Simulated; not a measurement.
Reactions of C₄H₆O, SMILES `C=CCC=O`.

Program: an electronic-structure code. Geometries: PBE0-D4/def2-TZVP. ΔE: electronic, gas phase. CBS: MP2 limit from def2 TZ/QZ plus the TZ coupled-cluster correction, frozen cores. This one scheme is used for every species, atoms too. For atomizations the MP2-based limit and the directly extrapolated one differ by several kJ/mol either way, and by 10 to 25 for some Ge, Se and Sn compounds, so smaller differences from it don't rank the levels. DFT in def2-TZVPP. B3LYP here is the variant with VWN-RPA as its local correlation; programs differ in this. No spin–orbit coupling; open shells (•) take unrestricted orbitals. Spin–orbit coupling would lower the free atoms: a little for C, O. Bonds to Se are less sure, by a few kJ/mol each and by 10 to 20 or more in all where they break to atoms, as the def2 sets lack core-valence functions. Scalar relativity is left out up to krypton. One conformer a species, not always the lowest.

```tsv
reaction	ωB97X-V (eV)	B3LYP-D4 (eV)	PBE-D4 (eV)	CCSD(T)/CBS(def2) (eV)
`C=CCC=O` + H₂Se → `O=C[SeH]` + `C=CC`	-0.06	-0.19	-0.28	-0.08
`C=CCC=O` + `CCS` → `C=CCSCC` + `C=O`	0.33	0.29	0.29	0.27
`C=CCC=O` → `CC#COC`	1.60	1.55	1.55	1.60
`C=CCC=O` → 4 C• + 6 H• + O•	48.50	48.57	49.99	48.43
`C=CCC=O` → `C=C=CCO`	0.98	0.88	0.85	0.91
`C=CCC=O` + `O[SiH2]F` → `O=CO[SiH2]F` + `C=CC`	-0.35	-0.36	-0.37	-0.28
`C=CCC=O` → `CC1(O)C=C1`	1.45	1.63	1.43	1.48
`C=CCC=O` + `C=CC` → `C=CCCC=C` + `C=O`	0.37	0.37	0.40	0.32
`C=CCC=O` → `C=C/C=C\O`	0.24	0.10	0.05	0.14
`C=CCC=O` → `C#CCOC`	1.62	1.61	1.67	1.54
```

Largest T1 diagnostic: 0.015, for `C=O`.

Wall times of runs on species here (3 to 16 atoms): PBE-D4/def2-TZVPP single point (15 runs), 0.4 to 3.6 s each on 2 to 4 threads, plus one NVIDIA H100 GPU for 2 of the runs; PBE0-D4/def2-TZVP vibrational analysis (13 runs), 4 s to 2.3 min each on 2 to 4 threads, plus one NVIDIA H100 GPU for 2 of the runs. They ran on various AMD EPYC, Arm Neoverse and Intel Xeon processors (where recorded). Some hosts and some GPUs were shared, and the program was a development build.
